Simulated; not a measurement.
`CBBN` + CH₃OH → `CBBOC` + NH₃  (ligand exchange at a B–N bond)

Program: an electronic-structure code. Geometries: PBE0-D4/def2-TZVP. ΔE: electronic, gas phase. CCSD(T)/CBS adds triple-zeta CCSD(T) − MP2 to the extrapolated MP2 energy (def2 sets, frozen cores). This one scheme is used for every species. DFT in def2-TZVPP. HSE06 is defined as in plane-wave codes. Each species was taken in one conformer, which may not be the lowest.

`CBBN`:

Z-matrix (Å, degrees):
```
C
B 1 1.563
H 1 1.094 2 113.6
H 1 1.103 2 104.6 3 -113.8
H 1 1.092 2 116.1 3 128.9
B 2 1.676 1 124.6 3 -149.5
H 2 1.207 1 115.9 3 37.2
N 6 1.393 2 126.8 1 94.1
H 6 1.209 2 117.6 1 -85.9
H 8 1.006 6 123.0 2 179.6
H 8 1.006 6 124.0 2 0.3
```

CH₃OH:

Cartesian coordinates in Å:
```
C -0.151 0.260 0.191
O 0.818 -0.351 -0.629
H 0.188 1.279 0.382
H -0.262 -0.248 1.157
H -1.134 0.313 -0.293
H 0.542 -1.252 -0.808
```

`CBBOC`:

Z-matrix (Å, degrees):
```
C
B 1 1.562
H 1 1.094 2 112.9
H 1 1.091 2 116.5 3 -128.1
H 1 1.102 2 105.1 3 113.4
B 2 1.684 1 125.2 3 136.1
H 2 1.207 1 116.0 3 -41.0
O 6 1.349 2 128.4 1 91.3
H 6 1.210 2 117.8 1 -89.0
C 8 1.410 6 122.0 2 -0.3
H 10 1.092 8 109.1 6 123.1
H 10 1.096 8 111.8 6 2.6
H 10 1.092 8 109.3 6 -118.2
```

NH₃:

Z-matrix (Å, degrees):
```
N
H 1 1.013
H 1 1.013 2 107.1
H 1 1.013 2 107.1 3 -114.5
```

| level | ΔE (kcal/mol) | difference from CCSD(T)/CBS |
| --- | --- | --- |
| BLYP-D4 | -1.3 | -0.3 |
| B97M-V | -1.7 | -0.7 |
| HSE06-D4 | 0.1 | 1.1 |
| BHLYP-D4 | -0.8 | 0.2 |
| CAM-B3LYP-D4 | -0.8 | 0.2 |
| B2PLYP | -0.6 | 0.4 |
| PBE-QIDH | -0.1 | 0.9 |
| PBE | 0.3 | 1.3 |
| BLYP | -0.3 | 0.7 |
| r2SCANh | -0.4 | 0.6 |
| r2SCAN0 | -0.1 | 0.9 |
| HSE06 | 0.6 | 1.6 |
| BHLYP | -0.2 | 0.8 |
| RPA@PBE/def2-TZVPP | -1.6 | -0.6 |
| CCSD/def2-TZVPP | -0.9 | 0.1 |
| CCSD(T)/def2-TZVPP | -1.2 | -0.2 |
| CCSD(T)/CBS | -1.0 | 0 |

Largest T1 diagnostic among the species: 0.013.

Leaving LDA and LC-ωPBE aside and taking each functional with its dispersion term where it has one, the values spread over 1.8 kcal/mol, from B97M-V to HSE06-D4. The D4 term adds −0.8 kcal/mol with B3LYP and −0.5 kcal/mol with PBE0; it sums over pairs of atoms, weighted by their polarisabilities, and B3LYP, whose exchange is more repulsive, gets the larger term.

B3LYP here is the variant with VWN-RPA as its local correlation; programs differ in this.

CCSD(T)/CBS has its own doubt, a few kJ/mol and more with outer-core shells, so smaller differences from it don't rank the levels.

Wall times of runs on species here (4 to 13 atoms): BLYP-D4/def2-TZVPP single point (4 runs), 0.46 to 2.5 s each; BHLYP-D4/def2-TZVPP single point (4 runs), 0.97 to 3.1 s each; LC-wPBE/def2-TZVPP single point (3 runs), 0.75 to 2.9 s each; B3LYP-D4/def2-TZVPP single point (4 runs), 0.83 to 4.8 s each; PBE0-D4/def2-TZVP relaxation (4 runs), 2.4 to 44 s each; PBE0-D4/def2-TZVP vibrational analysis (4 runs), 7.5 s to 2.5 min each. They ran on 2 to 4 threads of various AMD EPYC and Arm Neoverse processors (where recorded). Some hosts were shared, and the program was a development build.
